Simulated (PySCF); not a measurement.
Stepwise substitution at one centre (Sn CH3-C2H5). Isolated molecules, 0 K electronic values unless said otherwise. One relaxed conformer stands for each flexible species; it need not be the lowest. Strings in code marks are SMILES.

Calculation: TPSSh-D3(BJ)/def2-TZVP // B3LYP-D3(BJ)/def2-SVP (PySCF). Excitations are Tamm–Dancoff values on a coarser integration grid. The basis has no diffuse functions, so Rydberg states are missing or too high.

```csv
species,S1 excitation (TDA) (eV),S1 oscillator strength
0 of 4 CH3 replaced by C2H5 (`[CH3][Sn]([CH3])([CH3])[CH3]`),6.96,0.100
1 of 4 CH3 replaced by C2H5 (`C[CH2][Sn]([CH3])([CH3])[CH3]` (C–C–Sn–C torsion 60°)),6.49,?
2 of 4 CH3 replaced by C2H5,?,0.042
3 of 4 CH3 replaced by C2H5 (`C[CH2][Sn]([CH3])([CH2]C)[CH2]C`),6.34,0.040
4 of 4 CH3 replaced by C2H5 (`C[CH2][Sn]([CH2]C)([CH2]C)[CH2]C`),6.34,0.048
```

Q: Complete the blanks.

A: 
- 1 of 4 CH3 replaced by C2H5 (`C[CH2][Sn]([CH3])([CH3])[CH3]` (C–C–Sn–C torsion 60°)), S1 oscillator strength: 0.057
- 2 of 4 CH3 replaced by C2H5, S1 excitation (TDA) (eV): 6.37
